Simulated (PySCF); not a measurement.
## Radial density of Th⁵⁴⁺ (thorium, charge +54)

revPBE, [Kr], closed-shell 1S. All numbers are calculated (PySCF 2.14, the non-relativistic Hamiltonian (point nucleus), in an even-tempered Gaussian basis (17 s from 7.7 bohr⁻², ratio 2.5; 11 p from 10 bohr⁻², ratio 2.5; 8 d from 18 bohr⁻², ratio 2.5; 4 f from 51 bohr⁻², ratio 2.7; 4 g from 76 bohr⁻², ratio 2.7)).

```tsv
r (bohr)	4πr²ρ (e/bohr)
0.000303	0.5741
0.000509	1.565
0.000856	4.160
0.00144	10.59
0.00242	25.12
0.00407	52.86
0.00685	91.31
0.0115	116.4
0.0194	109.5
0.0326	131.0
0.0549	161.4
0.0923	129.8
0.155	133.5
0.261	42.97
0.439	18.19
0.739	0.1477
```

A non-relativistic calculation at this Z misses sizeable relativistic shifts. Spin-orbit coupling, which splits the p, d and f shells strongly at this Z, is absent.
